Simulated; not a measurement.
`OB[SiH](F)[AlH2]` + HCl → `OBCl` + `F[SiH2][AlH2]` at 298.15 K and 1 bar (cleavage of the B–Si bond).

Program: an electronic-structure code. Geometries: PBE0-D4/def2-TZVP. ΔE: electronic, gas phase. CBS: MP2 limit from def2 TZ/QZ plus the TZ coupled-cluster correction, frozen cores. This one scheme is used for every species. Each species was taken in one conformer, which may not be the lowest.

| species | CCSD(T)/CBS energy (Eh) | H − E (kJ/mol) | S (J/(mol·K)) |
| --- | --- | --- | --- |
| `OB[SiH](F)[AlH2]` | -733.93198 | 163.3 | 384.6 |
| HCl | -460.38127 | 26.6 | 186.8 |
| `OBCl` | -561.03999 | 87.8 | 264.5 |
| `F[SiH2][AlH2]` | -633.31837 | 103.3 | 315.0 |

H − E and S are ideal-gas, rigid-rotor, harmonic terms from PBE0-D4/def2-TZVP, for one conformer and one mirror image of each species. 1 Eh = 2625.50 kJ/mol, R = 8.31446 J/(mol·K).

Task: By hand: ΔE, ΔH, ΔS and ΔG.

Result: ΔE = (-561.03999) + (-633.31837) − (-733.93198) − (-460.38127) = -0.04511 Eh = -118.4 kJ/mol. Δ(H − E) = 87.8 + 103.3 − 163.3 − 26.6 = 1.2, so ΔH = -117.2 kJ/mol. ΔS = 264.5 + 315.0 − 384.6 − 186.8 = 8.1 J/(mol·K). ΔG = -117.2 − 298.15 × (8.1)/1000 = -119.6 kJ/mol.

Task: By hand: the equilibrium constant, and the temperature at which ΔG would vanish if ΔH and ΔS stayed fixed.

Result: log₁₀ K = −ΔG/(RT ln 10) = 21.0. ΔH and −TΔS have one sign here, so there is no such temperature.

The number of gas molecules stays the same, so ΔS is small and ΔH decides. A doubt of 5 kJ/mol in ΔE shifts log₁₀ K by 0.9 here. Other conformers and mirror images would add mixing entropy, several J/(mol·K) or more a flexible species. Modes under 60 cm⁻¹, often nearly free rotors, make the harmonic entropy too high. These are equilibria of isolated gas molecules and say nothing of rates. Largest T1 diagnostic: 0.014 (customary marks: 0.02 for closed shells, 0.045 for open ones).

ΔS is within the doubt of such terms, so its sign, and with it that verdict, could turn.

Wall-clock times of runs on species here (2 to 10 atoms): PBE0-D4/def2-TZVP relaxation (4 runs), 0.65 to 60 s each; PBE0-D4/def2-TZVP vibrational analysis (4 runs), 1.5 s to 2.5 min each. They ran on 2 to 4 threads of Arm Neoverse V1 or virtual AMD Turin (where recorded). Some hosts were shared, so the times are rough. The program was a development build.
